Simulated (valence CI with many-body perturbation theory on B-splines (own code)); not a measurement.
A CI+MBPT run for At45+

Computed by relativistic CI+MBPT: four valence electrons over a frozen Dirac-Fock core [Kr], a basis of 7 s, 7 p, 8 d, 6 f, 4 g, 1 h functions for each j, with the one-electron correlation potential Σ1 (screened to all orders), the two-electron term Σ2, the three-electron term Σ3, Breit, model QED; selected single and double excitations, second order for the rest, scaled by the run's own slope (own B-spline code, finite nucleus).

Command, and the settings that its task file holds:

```sh
python run_cv.py task.json out
```

```
atom At  Z=85  mass_number=210  rms_radius_fm=5.5391
core [Kr]
valence 4d4
avg = 1
basis = M
beyond = 1
breit = 1
cap = 32000
capref = 2200
cscale = 1
de = 0.0
dress = 0
eps = 2e-08
extrap = 1
h = 0.27
hh = 1
l2 = 3
lcore = 6
maxit = 60
n2 = 5
natural = 1
nlev = 190
nno = [4, 4, 5, 4, 3, 1]
nroot = 40
nsp = [3, 3, 3, 2, 1, 0]
pt2 = 1
qed = 1
rpa = 1
s1 = 1
s2 = 1
s3 = 1
screen = 1
tol = 2e-05
whole = 1
```

It took 89 s on 1 thread of Intel(R) Xeon(R) Processor @ 2.30GHz, on a shared host.

Log. The first blocks belong to the next ion, which gives the ionisation energy. Fields: 2J, parity (1 odd), roots, reference size, generating configurations, candidates as configurations/state functions, variational space P, stored matrix elements, Davidson steps; e2 is the range of second-order energies in hartree. The first line gives the box (bohr), its intervals, the orbitals and the steps of their self-consistent field. Window is the range of levels sought, series limit the energy at which the first omitted orbital would enter, core excitation an estimate of the first excitation out of the core, left out the lowest levels not solved, and shifts from estimates the range by which levels moved from their first estimate, all in cm⁻¹.

```
rmax 3.2 intervals 57 orbitals 59 references ['4d4', '4d3 4f', '4d2 4f2', '4d3 5s', '4d 4f3'] scf 4 t 0.9
2J=3 par=0 roots 2 ref 38 generators 4 cand 2485/6292 P 901/2241 nnz 0 it 5
2J=3 par=0 roots 2 ref 38 generators 9 cand 3070/7707 P 1208/3107 nnz 2.4e+06 it 4
   second order: generators 10 cand 3499/8711 e2 -0.00001 -0.00001
reference levels 1561, estimated 240, window 2584922 1/cm; series limit 12145716, core excitation 1615576
2J=0 par=0 roots 5 ref 38 generators 9 cand 6705/16661 P 2082/4165 nnz 2.9e+06 it 4
2J=0 par=0 roots 5 ref 38 generators 11 cand 5899/15034 P 2696/5941 nnz 4.4e+06 it 5
   second order: generators 13 cand 6015/15414 e2 -0.00002 -0.00001
2J=2 par=0 roots 4 ref 76 generators 7 cand 7720/50714 P 1216/6397 nnz 9.4e+06 it 5
2J=2 par=0 roots 4 ref 76 generators 10 cand 6968/46891 P 2192/11548 nnz 2.4e+07 it 5
   second order: generators 11 cand 7494/52410 e2 -0.00004 -0.00002
2J=8 par=0 roots 7 ref 120 generators 9 cand 7915/91358 P 788/6388 nnz 9.6e+06 it 4
2J=8 par=0 roots 7 ref 120 generators 12 cand 7442/87580 P 2307/18477 nnz 6.4e+07 it 5
   second order: generators 15 cand 7495/99448 e2 -0.00006 -0.00003
2J=4 par=0 roots 8 ref 121 generators 11 cand 7945/76880 P 862/6399 nnz 9.2e+06 it 5
2J=4 par=0 roots 8 ref 121 generators 12 cand 7427/73096 P 2452/18061 nnz 5.6e+07 it 9
   second order: generators 15 cand 7395/78251 e2 -0.00006 -0.00002
2J=6 par=0 roots 6 ref 120 generators 7 cand 7932/89958 P 741/6399 nnz 1e+07 it 4
2J=6 par=0 roots 6 ref 120 generators 10 cand 7493/86167 P 2194/18302 nnz 6.4e+07 it 5
   second order: generators 12 cand 7612/95691 e2 -0.00005 -0.00003
2J=10 par=0 roots 2 ref 86 generators 3 cand 6127/69606 P 826/6400 nnz 1.1e+07 it 4
2J=10 par=0 roots 2 ref 86 generators 7 cand 7226/77869 P 1751/13217 nnz 3.9e+07 it 5
   second order: generators 8 cand 6301/71052 e2 -0.00005 -0.00004
2J=12 par=0 roots 2 ref 66 generators 2 cand 1756/9394 P 1092/6398 nnz 1.1e+07 it 4
2J=12 par=0 roots 2 ref 66 generators 7 cand 6641/62396 P 1808/10617 nnz 2.5e+07 it 5
   second order: generators 8 cand 5925/58177 e2 -0.00004 -0.00004
2J=8 par=1 roots 11 ref 144 generators 7 cand 5555/63436 P 603/6399 nnz 6.7e+06 it 7
2J=8 par=1 roots 11 ref 144 generators 13 cand 7568/87368 P 2970/31974 nnz 1.3e+08 it 10
   second order: generators 16 cand 9012/124197 e2 -0.00023 -0.00006
2J=4 par=1 roots 11 ref 140 generators 8 cand 5575/54307 P 678/6384 nnz 6.4e+06 it 8
...
2J=14 par=1 roots 4 ref 50 generators 9 cand 5857/44308 P 3352/22566 nnz 6.4e+07 it 4
   second order: generators 12 cand 5846/50791 e2 -0.00006 -0.00002
2J=0 par=1 roots 3 ref 35 generators 5 cand 4682/11163 P 2454/6400 nnz 5.2e+06 it 5
2J=0 par=1 roots 3 ref 35 generators 7 cand 4677/11129 P 3907/10114 nnz 1.1e+07 it 5
   second order: generators 13 cand 11048/29941 e2 -0.00002 -0.00001
2J=16 par=1 roots 2 ref 26 generators 3 cand 3388/19592 P 1291/6395 nnz 6.3e+06 it 4
2J=16 par=1 roots 2 ref 26 generators 5 cand 3850/23814 P 2704/15276 nnz 3.2e+07 it 4
   second order: generators 10 cand 7434/59096 e2 -0.00004 -0.00002
left out: unestimated 4416911, estimated 2756200, shifts from estimates -65 to 39
operators 2.8
```

The Davidson iterations converged.

No measured spectrum was set against this ion. As an estimate, large intervals hold to a few tenths of a per cent, small ones and those within an open d or f shell to about a per cent. Excitations out of the core, of the other parity, are not computed and may begin above about 160 eV (a cautious bound); beyond it only levels of the ground parity were kept, without lifetimes.

```
Valence energy                            : -364.0083 hartree
Ionisation energy                         : 2374.7 eV (NIST: 2373 ± 4 eV (theoretical))
Reference configurations for the orbitals : 4d4, 4d3 4f, 4d2 4f2, 4d3 5s, 4d 4f3
Radial orbitals                           : 59
Box radius                                : 3.246 bohr
Largest variational space                 : 31998
Lowest levels                             : (4d3/2^4) J=0 0, (4d3/2^3 4d5/2) J=1 273460, (4d3/2^3 4d5/2) J=4 322510, (4d3/2^3 4d5/2) J=2 331950, (4d3/2^3 4d5/2) J=3 344040, (4d3/2^2 4d5/2^2) J=0 [a] 581080, (4d3/2^2 4d5/2^2) J=2 [a] 581830, (4d3/2^2 4d5/2^2) J=4 [a] 594790, (4d3/2^2 4d5/2^2) J=3 [a] 599480, (4d3/2^2 4d5/2^2) J=5 617150, (4d3/2^2 4d5/2^2) J=6 631210, (4d3/2^2 4d5/2^2) J=1 633180, (4d3/2^2 4d5/2^2) J=3 [b] 645390, (4d3/2^2 4d5/2^2) J=4 [b] 650090 cm⁻¹
```

Levels are named by their leading jj configuration (3d3/2^4 stands for four electrons in 3d with j = 3/2), which in mixed levels can hold well under half, so a name can repeat and another be missing. Letters in brackets count levels of one name in rising energy.
